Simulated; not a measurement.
A set of 12 reactions (ligand exchange), with CCSD(T)/CBS values in kJ/mol:

```json
{"reaction": "`B[CH2][SnH2][CH3]` + HCl → `[CH3][SnH2][Cl]` + `BC`", "ΔE": "-78.7"}
{"reaction": "`B[SiH]([SiH3])O[SiH3]` + `BNCC=C` → `BN(B)CC=C` + `[SiH3]O[SiH2][SiH3]`", "ΔE": "-118.1"}
{"reaction": "`C[SiH2][CH2][AlH2]` + `OCS[SiH3]` → `[AlH2][O]CS[SiH3]` + `C[SiH2]C`", "ΔE": "-150.3"}
{"reaction": "`C[S][Mg][O][SiH3]` + `[OH][Cd][OH]` → `[OH][Cd][O][SiH3]` + `C[S][Mg][OH]`", "ΔE": "17.4"}
{"reaction": "`O[SiH2]O[Si](F)(Cl)Cl` + `S[SiH](Cl)Cl` → `O[SiH2]S[SiH](Cl)Cl` + `O[Si](F)(Cl)Cl`", "ΔE": "50.8"}
{"reaction": "`C[NH][GaH2]` + `[OH][SbH2]` → `[GaH2][O][SbH2]` + CH₃NH₂", "ΔE": "-21.3"}
{"reaction": "`CN[SiH2]CCl` + NH₃ → `CN[SiH2]N` + `CCl`", "ΔE": "-61.2"}
{"reaction": "`N[SiH2]N[SiH](N)F` + `[SiH3]S` → `N[SiH2]S[SiH3]` + `N[SiH](N)F`", "ΔE": "-0.7"}
{"reaction": "`C[Si]O` + CH₃OH → `CO[Si]O` + CH₄", "ΔE": "-167.4"}
{"reaction": "`B[SiH2][SiH2]O` + HCl → `O[SiH2][SiH2]Cl` + BH₃", "ΔE": "-101.5"}
{"reaction": "`[GaH2][O][SbH2]` + HI → `[SbH2][I]` + `[OH][GaH2]`", "ΔE": "-89.1"}
{"reaction": "`[F][Sn][O][SiH3]` + `[CH3][Ge][OH]` → `[CH3][Ge][O][SiH3]` + `[OH][Sn][F]`", "ΔE": "13.3"}
```

Isolated molecules relaxed with PBE0-D4/def2-TZVP; ΔE leaves out vibrations. CCSD(T)/CBS is the MP2 limit (def2-TZVPP, def2-QZVPP) plus CCSD(T) − MP2 in def2-TZVPP, frozen cores. This one scheme is used for every species. Functionals use def2-TZVPP. B3LYP here is the variant with VWN-RPA as its local correlation; programs differ in this. def2 core potentials past Kr. For Cd, Ga, Ge, I, Mg, Sb, Sn outer-core shells are correlated without core-valence functions, which leaves a few kJ/mol of doubt a bond. Scalar relativity is left out up to krypton. Each species was taken in one conformer, which may not be the lowest. Close contacts that the SMILES don't draw, and that count in the energies: S···Al 2.50 Å in `[AlH2][O]CS[SiH3]`.

(1) Give the mean, mean absolute and largest difference (level minus CCSD(T)/CBS, kJ/mol) for: PBE-D4, r2SCAN-D4, B3LYP-D4, B2PLYP, PBE, B3LYP, HF/def2-TZVPP, MP2/def2-TZVPP, CCSD/def2-TZVPP, CCSD(T)/def2-TZVPP, HF/def2-QZVPP, MP2/def2-QZVPP, HF/CBS(def2), MP2/CBS(def2). (An estimate is asked.)

The largest T1 diagnostic in the set is 0.018, for `[OH][Sn][F]` (customary mark 0.02).

CCSD(T)/CBS is a level of theory with its own doubt, and the functionals carry their triple-zeta basis error, so these figures describe this set and don't rank the functionals.

Results:

(1) Computed: 
```tsv
level	mean	mean absolute	largest
PBE-D4	2.0	6.5	18.5
r2SCAN-D4	-1.5	3.9	-8.5
B3LYP-D4	-1.1	3.2	-11.1
B2PLYP	-1.7	3.8	-10.7
PBE	2.1	7.3	19.7
B3LYP	-0.8	4.9	-17.8
HF/def2-TZVPP	-6.4	13.3	-43.1
MP2/def2-TZVPP	-2.4	4.2	-10.1
CCSD/def2-TZVPP	1.3	3.6	9.1
CCSD(T)/def2-TZVPP	1.6	3.3	10.6
HF/def2-QZVPP	-6.5	13.6	-43.9
MP2/def2-QZVPP	-3.3	3.8	-10.0
HF/CBS(def2)	-6.5	13.6	-44.1
MP2/CBS(def2)	-4.0	4.3	-11.8
```

Wall times of runs on species here (2 to 15 atoms): PBE-D4/def2-TZVPP single point (46 runs), 0.25 to 12 s each on 2 to 4 threads, plus one NVIDIA H100 GPU for 3 of the runs; B3LYP-D4/def2-TZVPP single point (46 runs), 0.25 to 15 s each on 2 to 4 threads, plus one NVIDIA H100 GPU for 3 of the runs; MP2/def2-QZVPP single point (32 runs), 1.9 to 41 s each on 2 to 4 threads, plus one NVIDIA H100 GPU for 5 of the runs; PBE0-D4/def2-TZVP vibrational analysis (36 runs), 1.5 s to 7.9 min each on 2 to 4 threads, plus one NVIDIA H100 GPU for one of the runs. They ran on various AMD EPYC, Arm Neoverse and Intel Xeon processors (where recorded). Some hosts and some GPUs were shared with other jobs. The program was a development build.
